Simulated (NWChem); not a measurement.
C$_{2}$H$_{2}$BFO$_{2}$; SMILES FB1OC=CO1

Results from NWChem. Pople sets run with spherical d functions. STO-3G and 3-21G are far too small for this property and stand as cheap habits. Geometry: optimised at PBE0/def2-SVP. Field at 589 nm.

```
level              isotropic polarisability (bohr³)  anisotropy (bohr³)
-----------------  --------------------------------  ------------------
B3LYP/STO-3G                                   19.2                22.0
B3LYP/6-31G*                                   31.9                21.3
B3LYP/def2-SVP                                 32.9                19.2
B3LYP/def2-SVPD                                41.0                17.6
B3LYP/aug-cc-pVDZ                        (withheld)                17.6
```

Complete the blanks.


- B3LYP/aug-cc-pVDZ, isotropic polarisability (bohr³): 41.9
